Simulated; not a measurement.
A set of 12 reactions (substitution), with CCSD(T)/CBS values in kJ/mol:

```
                                                                                  reaction     ΔE
                         `FC(F)C(F)(C(F)F)C(F)(F)F` + H–F → `FC(F)C(F)(F)C(F)F` + `FC(F)F`    5.8
                      `COCN[SiH3]` + `[F][Ga]([F])[SH]` → `C[S][Ga]([F])[F]` + `OCN[SiH3]`  -27.4
                            `B[SiH]([GeH3])C#N` + `OC(O)O` → `N#COC(O)O` + `B[SiH2][GeH3]`  132.2
                                                `C=C(N)OCF` + H₂Te → `C=C(N)[TeH]` + `OCF`  -25.4
                                     `CCCS` + `O[SiH2]S[SiH3]` → `CO[SiH2]S[SiH3]` + `CCS`   55.6
                                                             `CCCS` + `BO` → `BOCCS` + CH₄   30.4
              `CB(O)[SiH2][AlH2]` + `[NH2][SnH2][F]` → `C[NH][SnH2][F]` + `OB[SiH2][AlH2]`   95.6
                                          `CC(F)(F)[SiH3]` + HBr → `CC(F)([SiH3])Br` + H–F  -12.3
                     `Cc1ccc(C(=O)Cl)cc1` + `O[SiH2]SS` → `CSS[SiH2]O` + `O=C(Cl)c1ccccc1`    5.3
                                                    `CC(C)(F)Cl` + H₂S → `CC(C)(F)S` + HCl    5.7
`CC(C)(C)[NH][Sn]([F])([F])[F]` + `CC(C)CO` → `CC(C)COC(C)(C)C` + `[NH2][Sn]([F])([F])[F]`   11.1
                                                   `CC(C)(F)Cl` + H–F → `CC(F)(F)Cl` + CH₄   23.6
```

Isolated molecules relaxed with PBE0-D4/def2-TZVP; ΔE leaves out vibrations. CBS: MP2 limit from def2 TZ/QZ plus the TZ coupled-cluster correction, frozen cores. This one scheme is used for every species. DFT in def2-TZVPP. B3LYP here is the variant with VWN-RPA as its local correlation; programs differ in this. def2 core potentials past Kr. For Br, Ga, Ge, Sn, Te outer-core shells are correlated without core-valence functions, which leaves a few kJ/mol of doubt a bond. Scalar relativity is left out up to krypton. One conformer a species, not always the lowest.

(1) Give the mean, mean absolute and largest difference (level minus CCSD(T)/CBS, kJ/mol) for: PBE-D4, r2SCAN-D4, B3LYP-D4, ωB97M-V, B2PLYP, PBE, r2SCAN, PBE0, B3LYP, HF/def2-TZVPP, MP2/def2-TZVPP, SCS-MP2/def2-TZVPP, SCS-MP2/def2-QZVPP, CCSD/CBS(def2). (An estimate is asked.)

The largest T1 diagnostic in the set is 0.015, for `OB[SiH2][AlH2]` (customary mark 0.02).

CCSD(T)/CBS is a level of theory with its own doubt, and the functionals carry their triple-zeta basis error, so these figures describe this set and don't rank the functionals.

Results:

(1) The program gave:
```csv
level,mean,mean absolute,largest
PBE-D4,-4.4,7.6,-31.1
r2SCAN-D4,-2.6,9.7,-26.0
B3LYP-D4,-3.6,8.7,-18.2
ωB97M-V,-0.4,7.2,-16.4
B2PLYP,-2.9,7.9,-17.9
PBE,-5.2,9.8,-31.5
r2SCAN,-2.8,10.0,-26.1
PBE0,-2.8,8.4,-22.7
B3LYP,-4.7,12.6,-28.7
HF/def2-TZVPP,-2.6,16.7,-39.2
MP2/def2-TZVPP,0.3,2.4,-7.2
SCS-MP2/def2-TZVPP,-0.9,2.7,-7.7
SCS-MP2/def2-QZVPP,-1.0,1.9,-6.1
CCSD/CBS(def2),0.5,1.9,4.8
```

Wall-clock times of runs on species here (2 to 27 atoms): PBE-D4/def2-TZVPP single point (43 runs), 0.2 to 8.5 s each on 2 to 4 threads, plus one NVIDIA H100 GPU for 6 of the runs; B3LYP-D4/def2-TZVPP single point (43 runs), 0.25 to 12 s each on 2 to 4 threads, plus one NVIDIA H100 GPU for 6 of the runs; MP2/def2-QZVPP single point (34 runs), 4.3 to 39 s each on 2 to 4 threads, plus one NVIDIA H100 GPU for 7 of the runs; PBE0-D4/def2-TZVP vibrational analysis (34 runs), 1.2 s to 3.7 min each on 2 to 4 threads, plus one NVIDIA H100 GPU for 3 of the runs. They ran on various AMD EPYC, Arm Neoverse and Intel Xeon processors (where recorded). Some hosts and some GPUs were shared with other jobs. The program was a development build.
